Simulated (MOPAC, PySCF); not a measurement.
[W(OH)(CH3)5], neutral singlet in the gas phase. 

Cartesian coordinates (Å):
```xyz
23

W     -0.0804     0.0122     0.4913
O     -0.9273    -1.6489     0.1040
H     -1.7796    -1.8138    -0.3415
C      0.7337    -0.5744     2.3783
H      1.0795    -1.6153     2.1737
H      0.0646    -0.5868     3.2595
H      1.6216     0.0534     2.6092
C      1.7130    -0.4157    -0.6019
H      2.5647     0.2759    -0.4512
H      1.5177    -0.5121    -1.6905
H      1.9905    -1.4256    -0.2164
C     -2.0446     0.6746    -0.2603
H     -2.8409     0.1353     0.3007
H     -2.0609     0.3432    -1.3260
H     -2.2676     1.7555    -0.2322
C     -0.7159     1.5956     1.9013
H     -1.1855     2.4931     1.4568
H      0.1283     1.9230     2.5460
H     -1.4640     1.1037     2.5645
C      0.3750     1.8863    -0.5663
H      1.3125     2.2425    -0.0774
H     -0.3742     2.6963    -0.4951
H      0.6103     1.7071    -1.6372
```
Charge 0, spin multiplicity 1.

All levels are single points at this geometry (BP86-D3(BJ)/def2-SVP); Pople sets use spherical d functions. Orbital energies aren't observables, and empty levels follow the basis.

PM7 in MOPAC gives dipole (D) = 1.81.

Task: Estimate the dipole (D) from each of these levels: TPSSh-D3(BJ)/def2-TZVP in PySCF; B3LYP/6-311+G** (LANL2DZ on W) in PySCF; B3LYP/6-31G* (LANL2DZ on W) in PySCF; B3LYP/LANL2DZ in PySCF; M06-2X/6-31G* (LANL2DZ on W) in PySCF; PBE/6-31G* (LANL2DZ on W) in PySCF; HF/6-31G* (LANL2DZ on W) in PySCF; PM6 in MOPAC.

Result: 
```csv
level,dipole (D)
TPSSh-D3(BJ)/def2-TZVP in PySCF,1.24
B3LYP/6-311+G** (LANL2DZ on W) in PySCF,0.92
B3LYP/6-31G* (LANL2DZ on W) in PySCF,1.08
B3LYP/LANL2DZ in PySCF,0.89
M06-2X/6-31G* (LANL2DZ on W) in PySCF,0.94
PBE/6-31G* (LANL2DZ on W) in PySCF,1.22
HF/6-31G* (LANL2DZ on W) in PySCF,0.74
PM6 in MOPAC,1.77
```
